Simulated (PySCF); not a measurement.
PySCF input (M06-2X/def2-TZVPD):

```python
from pyscf import gto, scf, dft

mol = gto.M(
    atom='''
    C    -1.93318459    0.08848461    0.32233726
    C    -0.76334437    0.37195778   -0.61313709
    C     0.56168897   -0.02813652   -0.08975367
    O     0.75289409   -0.55974104    1.06182669
    O     1.59172273    0.16339611   -0.82113617
    H    -1.84989120    0.63917299    1.26220033
    H    -2.04607749   -0.97877786    0.52578920
    H    -2.85711729    0.41623140   -0.14987852
    H    -0.87211265   -0.13255339   -1.57997949
    H    -0.67990801    1.43637429   -0.86206586
    H     2.43006487   -0.12443926   -0.40721048
    H    -0.07285287   -0.67908413    1.56894175
    ''',
    basis='def2-tzvpd',
    charge=1,
    spin=0,
    verbose=4,
)

mf = dft.RKS(mol, xc='m062x').density_fit(auxbasis='def2-universal-jkfit')
mf.grids.level = 4
mf.conv_tol = 1e-9
mf.max_cycle = 100
mf.max_memory = 1500
mf.kernel()
if not mf.converged:
    mf = mf.newton()
    mf.kernel(mf.make_rdm1())
mf.analyze()
```

End of the output:

```
Extra cycle  E= -268.713795070836  delta_E= -4.01e-11  |g|= 1.16e-05  |ddm|= 3.69e-05
converged SCF energy = -268.713795070836
**** SCF Summaries ****
Total Energy =                        -268.713795070836113
Nuclear Repulsion Energy =             189.659204580596736
One-electron Energy =                 -731.157209500590398
Two-electron Energy =                  272.784209849157548
Two-electron Coulomb Energy =          308.492662564605837
DFT Exchange-Correlation Energy =      -35.708452715448296
HOMO-LUMO gap [eV] =                    10.809285205531085
**** MO energy ****
MO #1   energy= -19.9414557566739  occ= 2
MO #2   energy= -19.9333050544436  occ= 2
MO #3   energy= -10.9596276090068  occ= 2
MO #4   energy= -10.7683473463959  occ= 2
MO #5   energy= -10.7243453735875  occ= 2
MO #6   energy= -1.52932538056761  occ= 2
MO #7   energy= -1.44084791398691  occ= 2
MO #8   energy= -1.11708382660643  occ= 2
MO #9   energy= -1.01484384429604  occ= 2
MO #10  energy= -0.958496205876298 occ= 2
MO #11  energy= -0.90732652560482  occ= 2
MO #12  energy= -0.832975131892561 occ= 2
MO #13  energy= -0.819239206128017 occ= 2
MO #14  energy= -0.740161595096406 occ= 2
MO #15  energy= -0.713919778702934 occ= 2
MO #16  energy= -0.703754194073834 occ= 2
MO #17  energy= -0.682647135215728 occ= 2
MO #18  energy= -0.655412304299347 occ= 2
MO #19  energy= -0.629546591678439 occ= 2
MO #20  energy= -0.618979353757372 occ= 2
MO #21  energy= -0.221745445951779 occ= 0
MO #22  energy= -0.159987543185373 occ= 0
MO #23  energy= -0.132457783110996 occ= 0
MO #24  energy= -0.113567535782745 occ= 0
MO #25  energy= -0.100523885289027 occ= 0
MO #26  energy= -0.0817195441134809 occ= 0
MO #27  energy= -0.0776083077384191 occ= 0
MO #28  energy= -0.0638426790650108 occ= 0
MO #29  energy= -0.0578591857446073 occ= 0
MO #30  energy= -0.045659163968332 occ= 0
MO #31  energy= -0.0445933576296294 occ= 0
MO #32  energy= -0.0277479321211023 occ= 0
MO #33  energy= -0.019048662420871 occ= 0
MO #34  energy= -0.00738598713868985 occ= 0
MO #35  energy= 0.00500294012076485 occ= 0
MO #36  energy= 0.0134321543963042 occ= 0
MO #37  energy= 0.0137161322183174 occ= 0
MO #38  energy= 0.0146735665424762 occ= 0
MO #39  energy= 0.0258804037163699 occ= 0
MO #40  energy= 0.0356857899176103 occ= 0
MO #41  energy= 0.0528932087145527 occ= 0
MO #42  energy= 0.0718704519730979 occ= 0
MO #43  energy= 0.0770120109629647 occ= 0
MO #44  energy= 0.0777249807036066 occ= 0
MO #45  energy= 0.0826803664413177 occ= 0
MO #46  energy= 0.0961798655771404 occ= 0
MO #47  energy= 0.10317565743423   occ= 0
MO #48  energy= 0.112936467066141  occ= 0
MO #49  energy= 0.118250109632606  occ= 0
MO #50  energy= 0.120830529863541  occ= 0
MO #51  energy= 0.138136334427835  occ= 0
MO #52  energy= 0.142203668094027  occ= 0
MO #53  energy= 0.154833516163577  occ= 0
MO #54  energy= 0.159207895554166  occ= 0
MO #55  energy= 0.163122673776396  occ= 0
MO #56  energy= 0.163925349067917  occ= 0
MO #57  energy= 0.169101375898243  occ= 0
MO #58  energy= 0.175285098990204  occ= 0
MO #59  energy= 0.18533227693106   occ= 0
MO #60  energy= 0.193168383558376  occ= 0
MO #61  energy= 0.193675237227955  occ= 0
MO #62  energy= 0.202537511084518  occ= 0
MO #63  energy= 0.213485506988988  occ= 0
MO #64  energy= 0.218059357846374  occ= 0
MO #65  energy= 0.225469906311637  occ= 0
MO #66  energy= 0.228056144961106  occ= 0
MO #67  energy= 0.248429101646958  occ= 0
MO #68  energy= 0.261724242331722  occ= 0
MO #69  energy= 0.264340425151381  occ= 0
MO #70  energy= 0.27398804395988   occ= 0
MO #71  energy= 0.274581710006769  occ= 0
MO #72  energy= 0.28803025755004   occ= 0
MO #73  energy= 0.295339761802269  occ= 0
MO #74  energy= 0.29989390644091   occ= 0
MO #75  energy= 0.311295020884527  occ= 0
MO #76  energy= 0.318381969658686  occ= 0
MO #77  energy= 0.32250191139839   occ= 0
MO #78  energy= 0.339570681763379  occ= 0
MO #79  energy= 0.350459497713041  occ= 0
MO #80  energy= 0.358174583376623  occ= 0
MO #81  energy= 0.365641566888506  occ= 0
MO #82  energy= 0.393046942621379  occ= 0
MO #83  energy= 0.40011755840023   occ= 0
MO #84  energy= 0.406886098095538  occ= 0
MO #85  energy= 0.414983428940415  occ= 0
MO #86  energy= 0.424001460784885  occ= 0
MO #87  energy= 0.44828762189443   occ= 0
MO #88  energy= 0.456448044580987  occ= 0
MO #89  energy= 0.468689516539065  occ= 0
MO #90  energy= 0.482262801598279  occ= 0
MO #91  energy= 0.484208563465735  occ= 0
MO #92  energy= 0.499617628043911  occ= 0
MO #93  energy= 0.505344953994209  occ= 0
MO #94  energy= 0.521532908367974  occ= 0
MO #95  energy= 0.54227148326363   occ= 0
MO #96  energy= 0.55852769162883   occ= 0
MO #97  energy= 0.563406969057171  occ= 0
MO #98  energy= 0.571591422840539  occ= 0
MO #99  energy= 0.577536804859529  occ= 0
MO #100 energy= 0.583715002513106  occ= 0
MO #101 energy= 0.595795245064319  occ= 0
MO #102 energy= 0.606874100428868  occ= 0
MO #103 energy= 0.616032128851668  occ= 0
MO #104 energy= 0.635359290622546  occ= 0
MO #105 energy= 0.644227441259309  occ= 0
MO #106 energy= 0.692482884152735  occ= 0
MO #107 energy= 0.694430265382935  occ= 0
[...]
```

It need not be the lowest isomer of its formula.
